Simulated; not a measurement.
C2H7AlBrF, closed shell: at the start structure of a reaction step.

Input (in.yaml):

```yaml
crystal:
  periodic: [false, false, false]
  atoms:
    - {symbol: Al, position_ang: [-0.101545, 0.384671, 0.175538]}
    - {symbol: C, position_ang: [1.814685, 0.136305, 0.406551]}
    - {symbol: C, position_ang: [-1.058712, 0.252996, -1.513673]}
    - {symbol: F, position_ang: [-0.910600, 1.150806, 1.432654]}
    - {symbol: H, position_ang: [-1.560712, -0.913099, 2.277763]}
    - {symbol: Br, position_ang: [-1.069596, -1.991035, 1.479164]}
    - {symbol: H, position_ang: [2.179344, -0.735393, -0.145024]}
    - {symbol: H, position_ang: [2.089203, 0.010270, 1.456905]}
    - {symbol: H, position_ang: [2.366703, 1.003966, 0.028940]}
    - {symbol: H, position_ang: [-2.139211, 0.174837, -1.369379]}
    - {symbol: H, position_ang: [-0.877426, 1.138643, -2.132502]}
    - {symbol: H, position_ang: [-0.732135, -0.613068, -2.097137]}
basis:
  gaussian: {orbitals: def2-TZVPP}
hamiltonian: {xc: {name: wB97X-V}}
```

Run by:

```bash
dft run in.yaml --threads 8 --pin off --events-out ev --progress --plain --max-ram 19148MiB
```

The run's output:

```
Functional definition: wB97X-V
  name "wB97X-V"
  cite "Mardirossian & Head-Gordon, Phys. Chem. Chem. Phys. 16, 9904 (2014) doi:10.1039/C3CP54374A"
  cite "Becke, J. Chem. Phys. 107, 8554 (1997) doi:10.1063/1.475007"
  cite "Vydrov & Van Voorhis, J. Chem. Phys. 133, 244103 (2010) doi:10.1063/1.3521275"
  parameter omega = 0.3/bohr
  parameter cx = 0.167
  parameter cx1 = 0.603
  parameter cx2 = 1.194
  parameter css0 = 0.556
  parameter css1 = -0.257
  parameter cos0 = 1.219
  parameter cos1 = -1.850
  parameter b = 6.0
  parameter c = 0.01
  exchange = spin_sum(e_x_unif_sr(omega)*poly(b97_u_x, 1 - cx, cx1, cx2)) + cx*exact_x_sr(omega) + exact_x_lr(omega)
  correlation = spin_sum(e_c_pw_same_spin*poly(b97_u_same, css0, css1))
      + integral(e_c_pw_opposite_spin*poly(b97_u_opposite, cos0, cos1)) + vv10(b, c)
1630 factors; their error is unknown
366 factors; integrals over basis functions are off by at most 2.0e-5 eV
mean field evaluation 1: about -81537.3406 eV, gradient 6.0e1 eV
mean field evaluation 2: about -81539.7653 eV, gradient 5.3e1 eV
mean field evaluation 4: about -81544.3548 eV, gradient 2.0e0 eV
mean field evaluation 8: about -81544.3746 eV, gradient 8.3e-2 eV
mean field evaluation 16: about -81544.6574 eV, gradient 8.6e-5 eV
mean field -81544.65739346 eV, -2996.7108862556 hartree, gradient 1.8e-5 eV, S^2 0.000000; 0 other end points of the search recorded, 0 dependent functions left out
reference -81544.65739117 eV, -2996.7108861716 hartree; 38, 38 occupied and 243, 243 virtual orbitals, 1630 factors
Total energy: -81544.65739117 eV, -2996.7108861716 hartree
```

Time: 6 s of wall clock on 8 CPU threads of an Arm Neoverse V1; the host was shared. Peak host memory: 0.89 GiB.
